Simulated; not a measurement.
Isolated molecules relaxed with PBE0-D4/def2-TZVP; ΔE leaves out vibrations. CBS: MP2 limit from def2 TZ/QZ plus the TZ coupled-cluster correction, frozen cores. Functionals use def2-TZVPP. B3LYP here is the variant with VWN-RPA as its local correlation; programs differ in this. For Br outer-core shells are correlated without core-valence functions, which leaves a few kJ/mol of doubt a bond. Scalar relativity is left out up to krypton. One conformer a species, not always the lowest.

Reaction (formal exchange of groups at the Si–Br bond): `C[SiH](F)Br` + `CCCCC=O` → `CC[SiH](C)F` + `O=CCCBr`

| level | ΔE (kJ/mol) | difference from CCSD(T)/CBS |
| --- | --- | --- |
| PBE-D4 | 116.5 | -6.4 |
| r2SCAN-D4 | 123.2 | 0.3 |
| PBE0 | 122.3 | -0.6 |
| B3LYP | 117.5 | -5.4 |
| HF/def2-TZVPP | 128.3 | 5.4 |
| CCSD/def2-TZVPP | 120.5 | -2.4 |
| HF/def2-QZVPP | 128.6 | 5.7 |
| SCS-MP2/def2-QZVPP | 121.8 | -1.1 |
| HF/CBS(def2) | 128.6 | 5.7 |
| MP2/CBS(def2) | 126.6 | 3.7 |
| CCSD(T)/CBS | 122.9 | 0 |

Largest T1 diagnostic among the species: 0.012.

From PBE to PBE0 (25 % exact exchange), in def2-TZVPP and without D4, ΔE moves by +5.9 kJ/mol. In def2-TZVPP, CCSD(T) changes the Hartree–Fock value by −9.3 kJ/mol (the triples alone add −1.5 kJ/mol) and MP2 changes it by −5.6 kJ/mol.

CCSD(T)/CBS has its own doubt, a few kJ/mol and more with outer-core shells, so smaller differences from it don't rank the levels.

Wall times of runs on species here (8 to 16 atoms): PBE-D4/def2-TZVPP single point (4 runs), 1.1 to 15 s each on 2 to 4 threads, plus one NVIDIA H100 GPU for one of the runs; PBE0-D4/def2-TZVP vibrational analysis (2 runs), 81 s to 1.7 min each on 4 threads. They ran on various AMD EPYC, Arm Neoverse and Intel Xeon processors. The hosts and some GPUs were shared, and the program was a development build.
